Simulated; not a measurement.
Geometry optimisation, DFT PBE, scalar-relativistic, plane waves, PAW.

input.yaml

```yaml
crystal:
  lattice:
    - [5.048742, 0.0, 0.0]
    - [0.0, 10.097485, 0.0]
    - [0.0, 0.0, 17.800934]
  atoms:
    - { symbol: H, position: [0.42778688, 0.0, 0.05617683] }
    - { symbol: H, position: [0.07221316, 0.0, 0.05617683] }
    - { symbol: H, position: [0.92778692, 0.0, 0.05617683] }
    - { symbol: H, position: [0.5722132, 0.0, 0.05617683] }
    - { symbol: H, position: [0.42778688, 0.25, 0.05617683] }
    - { symbol: H, position: [0.07221316, 0.25, 0.05617683] }
    - { symbol: H, position: [0.92778692, 0.25, 0.05617683] }
    - { symbol: H, position: [0.5722132, 0.25, 0.05617683] }
    - { symbol: H, position: [0.42778688, 0.49999999, 0.05617683] }
    - { symbol: H, position: [0.07221316, 0.49999999, 0.05617683] }
    - { symbol: H, position: [0.92778692, 0.49999999, 0.05617683] }
    - { symbol: H, position: [0.5722132, 0.49999999, 0.05617683] }
    - { symbol: H, position: [0.42778688, 0.74999999, 0.05617683] }
    - { symbol: H, position: [0.07221316, 0.74999999, 0.05617683] }
    - { symbol: H, position: [0.92778692, 0.74999999, 0.05617683] }
    - { symbol: H, position: [0.5722132, 0.74999999, 0.05617683] }
    - { symbol: C, position: [0.25000002, 0.0, 0.09183226] }
    - { symbol: C, position: [0.75000006, 0.0, 0.09183226] }
    - { symbol: C, position: [0.25000002, 0.25, 0.09183226] }
    - { symbol: C, position: [0.75000006, 0.25, 0.09183226] }
    - { symbol: C, position: [0.25000002, 0.49999999, 0.09183226] }
    - { symbol: C, position: [0.75000006, 0.49999999, 0.09183226] }
    - { symbol: C, position: [0.25000002, 0.74999999, 0.09183226] }
    - { symbol: C, position: [0.75000006, 0.74999999, 0.09183226] }
    - { symbol: C, position: [0.25000002, 0.125, 0.14197008] }
    - { symbol: C, position: [0.75000006, 0.125, 0.14197008] }
    - { symbol: C, position: [0.25000002, 0.37499999, 0.14197008] }
    - { symbol: C, position: [0.75000006, 0.37499999, 0.14197008] }
    - { symbol: C, position: [0.25000002, 0.62499999, 0.14197008] }
    - { symbol: C, position: [0.75000006, 0.62499999, 0.14197008] }
    - { symbol: C, position: [0.25000002, 0.87499999, 0.14197008] }
    - { symbol: C, position: [0.75000006, 0.87499999, 0.14197008] }
    - { symbol: C, position: [0.0, 0.125, 0.1921079] }
    - { symbol: C, position: [0.50000004, 0.125, 0.1921079] }
    - { symbol: C, position: [0.0, 0.37499999, 0.1921079] }
    - { symbol: C, position: [0.50000004, 0.37499999, 0.1921079] }
    - { symbol: C, position: [0.0, 0.62499999, 0.1921079] }
    - { symbol: C, position: [0.50000004, 0.62499999, 0.1921079] }
    - { symbol: C, position: [0.0, 0.87499999, 0.1921079] }
    - { symbol: C, position: [0.50000004, 0.87499999, 0.1921079] }
    - { symbol: C, position: [0.0, 0.0, 0.24224572] }
    - { symbol: C, position: [0.50000004, 0.0, 0.24224572] }
    - { symbol: C, position: [0.0, 0.25, 0.24224572] }
    - { symbol: C, position: [0.50000004, 0.25, 0.24224572] }
    - { symbol: C, position: [0.0, 0.49999999, 0.24224572] }
    - { symbol: C, position: [0.50000004, 0.49999999, 0.24224572] }
    - { symbol: C, position: [0.0, 0.74999999, 0.24224572] }
    - { symbol: C, position: [0.50000004, 0.74999999, 0.24224572] }
    - { symbol: C, position: [0.25000002, 0.04845344, 0.28676585] }
    - { symbol: C, position: [0.75000006, 0.04845344, 0.28676585] }
    - { symbol: C, position: [0.25000002, 0.20154655, 0.28676585] }
    - { symbol: C, position: [0.75000006, 0.20154655, 0.28676585] }
    - { symbol: C, position: [0.25000002, 0.54845344, 0.28676585] }
    - { symbol: C, position: [0.75000006, 0.54845344, 0.28676585] }
    - { symbol: C, position: [0.25000002, 0.70154654, 0.28676585] }
    - { symbol: C, position: [0.75000006, 0.70154654, 0.28676585] }
    - { symbol: Cl, position: [0.75000006, -0.01409447, 0.38205492] }
    - { symbol: Cl, position: [0.25000002, 0.26409446, 0.38205492] }
    - { symbol: Cl, position: [0.75000006, 0.26409446, 0.38205492] }
    - { symbol: Cl, position: [0.25000002, 0.48590552, 0.38205492] }
    - { symbol: Cl, position: [0.75000006, 0.48590552, 0.38205492] }
    - { symbol: Cl, position: [0.25000002, 0.76409446, 0.38205492] }
    - { symbol: Cl, position: [0.75000006, 0.76409446, 0.38205492] }
    - { symbol: F, position: [1.09284725, 0.16145154, 0.43710821] }
basis:
  ecutwfc: 420.0
kpoints:
  mp_grid: { grid: [2, 1, 1] }
hamiltonian:
  xc: pbe
  pseudopotentials: { kind: paw, paw: { folder: soft_1 } }
scf:
  occupations: { method: gaussian, width: 0.02 }
  lower_state_search: "off"
relax:
  f_tol: 0.03
  max_steps: 60
  adjacent_minimum: "off"
  constraints:
    - { sites: [0, 1, 2, 3, 4, 5, 6, 7, 8, 9, 10, 11, 12, 13, 14, 15, 16, 17, 18, 19, 20, 21, 22, 23, 24, 25, 26, 27, 28, 29, 30, 31] }
```

Command:

```bash
$ dft run input.yaml --threads 2 --pin off --max-ram 5120MiB --backend cpu --events-out ev --progress --plain --runs-dir out
```

**Question.** Where does it end, and by what steps?

**Answer.** It converged. Limits of this set-up: coarse k mesh, thin slab, slab without dipole correction, open-shell adsorbate without spin. After 17 steps the energy has fallen by 10.680 eV; F64 moved furthest, 1.51 Å. Parted: Cl58–Cl60.

```
step  energy less start (eV)  largest force component (eV/Å)  accepted
   0                  0.0000                           6.045       yes
   1                 -4.8312                           3.385       yes
   2                 -6.4008                           3.448       yes
   3                 -7.4875                           3.101       yes
   4                 -8.3211                           1.922       yes
   5                 -8.8859                           1.299       yes
   6                 -9.2591                           0.562       yes
   7                 -9.4615                           0.660       yes
   8                 -9.6506                           0.638       yes
   9                 -9.8241                           0.849       yes
  10                -10.2152                           0.794       yes
  11                -10.5398                           0.555       yes
  12                -10.6592                           0.213       yes
  13                -10.6736                           0.146       yes
  14                -10.6775                           0.098       yes
  15                -10.6787                           0.088       yes
  16                -10.6795                           0.041       yes
  17                -10.6797                           0.018       yes
```

```xyz
64
Lattice="5.0487 0.0000 0.0000 0.0000 10.0975 0.0000 0.0000 0.0000 17.8009" Properties=species:S:1:pos:R:3
H 2.160 0.000 1.000
H 0.365 0.000 1.000
H 4.684 0.000 1.000
H 2.889 0.000 1.000
H 2.160 2.524 1.000
H 0.365 2.524 1.000
H 4.684 2.524 1.000
H 2.889 2.524 1.000
H 2.160 5.049 1.000
H 0.365 5.049 1.000
H 4.684 5.049 1.000
H 2.889 5.049 1.000
H 2.160 7.573 1.000
H 0.365 7.573 1.000
H 4.684 7.573 1.000
H 2.889 7.573 1.000
C 1.262 0.000 1.635
C 3.787 0.000 1.635
C 1.262 2.524 1.635
C 3.787 2.524 1.635
C 1.262 5.049 1.635
C 3.787 5.049 1.635
C 1.262 7.573 1.635
C 3.787 7.573 1.635
C 1.262 1.262 2.527
C 3.787 1.262 2.527
C 1.262 3.787 2.527
C 3.787 3.787 2.527
C 1.262 6.311 2.527
C 3.787 6.311 2.527
C 1.262 8.835 2.527
C 3.787 8.835 2.527
C -0.012 1.261 3.362
C 2.537 1.261 3.359
C 0.008 3.783 3.510
C 2.515 3.782 3.510
C 0.006 6.316 3.354
C 2.517 6.317 3.354
C -0.010 8.828 3.475
C 2.534 8.828 3.474
C 0.009 0.044 4.295
C 2.517 0.045 4.291
C -0.004 2.420 4.399
C 2.529 2.420 4.398
C 0.014 5.139 4.309
C 2.507 5.139 4.308
C -0.010 7.500 4.333
C 2.532 7.501 4.333
C 1.265 0.432 4.991
C 3.785 0.370 5.107
C 1.263 1.942 5.166
C 3.784 1.973 5.196
C 1.261 5.559 5.192
C 3.784 5.456 5.042
C 1.260 7.219 5.104
C 3.784 7.043 5.197
Cl 3.767 -0.396 6.650
Cl 1.238 2.157 7.119
Cl 3.813 2.146 7.101
Cl 1.256 5.217 6.921
Cl 3.780 4.434 6.408
Cl 1.251 8.197 6.568
Cl 3.778 7.094 7.020
F 5.744 2.397 9.067
```

Time of the run: 3.8 min on 2 threads of Arm Neoverse V1 (shared host), peak memory 1.8 GiB.
